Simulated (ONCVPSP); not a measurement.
How hard is this Th (Z = 90) ONCV potential?

| Quantity | Value |
| --- | --- |
| Element | Th |
| Generator | ONCVPSP 4.0.1 |
| Type | optimised norm-conserving Vanderbilt (ONCV) |
| Functional | revPBE |
| Relativity | scalar-relativistic |
| Frozen core | [Xe] 4f14 5d10 |
| Valence charge | 12 |
| Reference configuration | 6s2 6p6 6d2 7s2 |
| Partial waves | 6s+7s: rc 2.50 bohr, ncon 4, nbas 7, qcut 5 1/bohr, 2 projectors; 6p: rc 2.10 bohr, ncon 4, nbas 8, qcut 4.2 1/bohr, 2 projectors, debl 3.1 Ha; 6d: rc 2.60 bohr, ncon 5, nbas 9, qcut 4.4 1/bohr, 2 projectors, debl 3.9 Ha; f scattering state at 0.43 Ha: rc 2.05 bohr, ncon 4, nbas 7, qcut 6.3 1/bohr, local |
| Local potential | the f channel |
| Core correction | none |

In the f channel the program set the typed energies aside and used -0.139 Ha.

Q: For each optimised wave give the share of its norm inside rc, the residual kinetic energy above qcut (Ha) and the cutoffs (Ha) for errors of 10, 1, 0.1 and 0.01 mHa per electron.

A:

```json
{"wave": "6s", "norm inside rc": "0.963", "residual KE": "2.2e-06", "10 mHa": "6.5", "1 mHa": "8.6", "0.1 mHa": "10.3", "0.01 mHa": "11.6"}
{"wave": "7s", "norm inside rc": "0.095", "residual KE": "6.0e-06", "10 mHa": "5.5", "1 mHa": "8.4", "0.1 mHa": "10.5", "0.01 mHa": "12.1"}
{"wave": "6p", "norm inside rc": "0.679", "residual KE": "2.1e-03", "10 mHa": "6.2", "1 mHa": "14.3", "0.1 mHa": "43.2", "0.01 mHa": "51.3"}
{"wave": "p projector 2", "norm inside rc": "0.121", "residual KE": "1.1e-02", "10 mHa": "9.0", "1 mHa": "20.9", "0.1 mHa": "53.5", "0.01 mHa": "61.6"}
{"wave": "6d", "norm inside rc": "0.391", "residual KE": "4.5e-05", "10 mHa": "3.1", "1 mHa": "4.3", "0.1 mHa": "8.6", "0.01 mHa": "24.2"}
{"wave": "d projector 2", "norm inside rc": "0.178", "residual KE": "3.4e-03", "10 mHa": "8.2", "1 mHa": "11.8", "0.1 mHa": "41.6", "0.01 mHa": "51.4"}
{"wave": "f projector 1", "norm inside rc": "0.781", "residual KE": "4.3e-03", "10 mHa": "18.5", "1 mHa": "39.0", "0.1 mHa": "49.5", "0.01 mHa": "69.0"}
```

The occupied waves need 14 Ha and 43 Ha for 1 and 0.1 mHa. The cutoffs count occupied waves only; projector 1 of the f channel, the hardest unoccupied one, needs 39 Ha at the loose tolerance. Note: ghosts flagged at negative energy: s at -233.3 eV, p at -272.7 eV; no localised positive-energy state flagged. A true bound ghost makes a file unfit for plane-wave use. 1 of 4 tests not solved or not reliable.

The ONCVPSP run behind this took 12 s on one thread (processor not recorded).
